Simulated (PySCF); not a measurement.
This PySCF input asks for the NMR shieldings of SMILES c1c([Se]C)ccc(N(C)C)c1, C9H13NSe; the geometry comes from PBE0-D3(BJ)/def2-SVP.

```python
import basis_set_exchange as bse
import numpy as np
from pyscf import gto, dft
from pyscf.prop import nmr

atoms = """
C     4.497032    0.646637   -0.153023
Se    3.714267   -1.104052   -0.450586
C     1.874570   -0.667368   -0.199426
C     1.017062   -1.644462    0.314902
C    -0.341665   -1.403674    0.474545
C    -0.904309   -0.150383    0.149134
N    -2.245981    0.105129    0.336499
C    -3.123889   -0.967184    0.717944
C    -2.807928    1.339684   -0.138594
C    -0.031271    0.827899   -0.373122
C     1.323221    0.568353   -0.546898
H     4.124743    1.072004    0.788631
H     5.582467    0.493399   -0.080823
H     4.290856    1.329731   -0.987842
H     1.417773   -2.619286    0.605759
H    -0.965768   -2.201928    0.875207
H    -3.162502   -1.781197   -0.032365
H    -4.141121   -0.575883    0.844815
H    -2.823160   -1.415990    1.680019
H    -3.866788    1.389182    0.145103
H    -2.306844    2.212736    0.312842
H    -2.744132    1.450321   -1.239180
H    -0.410008    1.808726   -0.659308
H     1.951242    1.354195   -0.972071
"""
names = dict.fromkeys(["C", "Se", "N", "H"], "pcSseg-1")
basis = {el: gto.basis.parse(bse.get_basis(n, elements=[el], fmt="nwchem")) for el, n in names.items()}
mol = gto.M(atom=atoms, basis=basis, charge=0, verbose=0)
mf = dft.RKS(mol, xc="PBE0")
mf.grids.level = 2
mf.grids.alignment = dft.numint.BLKSIZE   # the property module wants whole blocks of grid points
mf.conv_tol = 1e-9
mf.kernel()

calc = nmr.RKS(mf)   # GIAO
C = mf.mo_coeff
Co = C[:, mf.mo_occ > 0]
resp = mf.gen_response(singlet=True, hermi=2)
def vind(x):   # induced exchange potential for any number of trial vectors
    d = np.einsum("pi,xij,qj->xpq", C, 2 * x.reshape(-1, C.shape[1], Co.shape[1]), Co, optimize=True)
    return np.einsum("xpq,pi,qj->xij", resp(d - d.transpose(0, 2, 1)), C, Co, optimize=True).ravel()
mo1, _ = nmr.rhf.solve_mo1(calc, with_cphf=vind)
sigma = calc.kernel(mo1)
for i, s in enumerate(sigma):   # ppm
    print("%2d %-2s %9.2f" % (i, mol.atom_pure_symbol(i), np.trace(s) / 3))
```

**Question.** What does it print?

**Answer.** 
```
 0 C     168.84
 1 Se   1602.61
 2 C      52.81
 3 C      47.90
 4 C      70.03
 5 C      35.00
 6 N     201.72
 7 C     143.51
 8 C     143.66
 9 C      69.17
10 C      50.36
11 H      29.21
12 H      29.49
13 H      28.73
14 H      23.98
15 H      24.88
16 H      28.45
17 H      28.65
18 H      28.05
19 H      28.64
20 H      28.07
21 H      28.43
22 H      24.79
23 H      24.15
```

These numbers come from an equivalent density-fitted implementation of the same equations, which agrees with the script to about 0.01 ppm for H and up to a few tenths of a ppm for heavy atoms, so last digits may differ.

Relativistic effects, spin–orbit coupling among them, are left out; they matter for Se and for the light atoms bonded to it.

Size and cost of the density-fitted run: 276 basis functions; peak memory 2.2 GiB.

Run time: the PBE0/pcSseg-1 NMR shielding run behind this (24 atoms in its input) took 34 s on 2 threads of AMD EPYC 9R45. The host was shared with other jobs, which can slow a run.
